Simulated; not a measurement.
All-electron atom: Db II in [Rn] 5f14 6d(up 1.5, down 0.5) 7s2 (fractional occupations, a model configuration). Calculated with a radial shooting solver on a logarithmic mesh with Libxc functionals: scalar-relativistic Kohn-Sham, PBEsol, spin-polarised, spherical densities, finite nucleus; Fermi nuclear charge, rms radius 5.96 fm (estimated from 0.836 A^(1/3) + 0.57 fm).

Radial electron density D(r) = 4 pi r^2 rho(r):

| r (bohr) | D(r) (e/bohr) | spin D(r) |
|---|---|---|
| 0.001044 | 48.15 | -0.00000380 |
| 0.001226 | 57.02 | -0.00000466 |
| 0.001427 | 66.51 | -0.00000570 |
| 0.001674 | 77.56 | -0.00000713 |
| 0.001949 | 88.96 | -0.00000894 |
| 0.002288 | 101.7 | -0.0000116 |
| 0.002684 | 114.7 | -0.0000153 |
| 0.003125 | 126.8 | -0.0000205 |
| 0.003667 | 138.6 | -0.0000285 |
| 0.004269 | 148.2 | -0.0000399 |
| 0.00501 | 155.6 | -0.0000578 |
| 0.00588 | 159.5 | -0.0000844 |
| 0.006845 | 159.5 | -0.000121 |
| 0.008032 | 155.7 | -0.000174 |
| 0.009351 | 149.5 | -0.000240 |
| 0.01097 | 142.3 | -0.000325 |
| 0.01288 | 137.3 | -0.000409 |
| 0.01499 | 137.6 | -0.000458 |
| 0.01759 | 145.9 | -0.000404 |
| 0.02048 | 161.4 | -0.000135 |
| 0.02403 | 183.0 | 0.000581 |
| 0.0282 | 203.5 | 0.00202 |
| 0.03283 | 214.5 | 0.00437 |
| 0.03853 | 211.8 | 0.00808 |
| 0.04486 | 197.1 | 0.0127 |
| 0.05264 | 178.4 | 0.0180 |
| 0.06177 | 170.3 | 0.0220 |
| 0.07191 | 179.8 | 0.0226 |
| 0.08439 | 200.6 | 0.0178 |
| 0.09904 | 212.4 | 0.00787 |
| 0.1153 | 200.2 | -0.00237 |
| 0.1353 | 168.4 | -0.00634 |
| 0.1575 | 143.8 | 0.00185 |
| 0.1848 | 143.1 | 0.0200 |
| 0.2169 | 158.2 | 0.0335 |
| 0.2525 | 159.0 | 0.0284 |
| 0.2963 | 131.1 | 0.00847 |
| 0.345 | 92.75 | -0.000308 |
| 0.4048 | 66.18 | 0.0231 |
| 0.4751 | 60.61 | 0.0645 |
| 0.5531 | 61.68 | 0.0759 |
| 0.649 | 56.62 | 0.0338 |
| 0.7556 | 45.80 | -0.0210 |
| 0.8867 | 33.94 | -0.0186 |
| 1.041 | 24.70 | 0.0897 |
| 1.211 | 17.92 | 0.264 |
| 1.422 | 12.07 | 0.446 |
| 1.655 | 7.746 | 0.547 |
| 1.942 | 4.699 | 0.549 |
| 2.279 | 2.948 | 0.462 |
| 2.653 | 1.983 | 0.338 |
| 3.113 | 1.275 | 0.206 |
| 3.625 | 0.7473 | 0.107 |
| 4.253 | 0.3510 | 0.0433 |
| 4.991 | 0.1302 | 0.0136 |
| 5.811 | 0.03966 | 0.00353 |
| 6.819 | 0.008362 | 0.000629 |
| 7.939 | 0.001363 | 0.0000880 |
| 9.316 | 0.0001358 | 0.00000764 |

D(r) has 5 maxima, at r = 0.00632, 0.0347, 0.0990, 0.237, 0.544 bohr, and minima at 0.0138, 0.0613, 0.171, 0.468 bohr, inside which lie 1.80, 10.63, 30.26, 63.19 electrons.

Run time: the calculation behind this took 0.41 s (wall time) on one thread (processor not recorded).
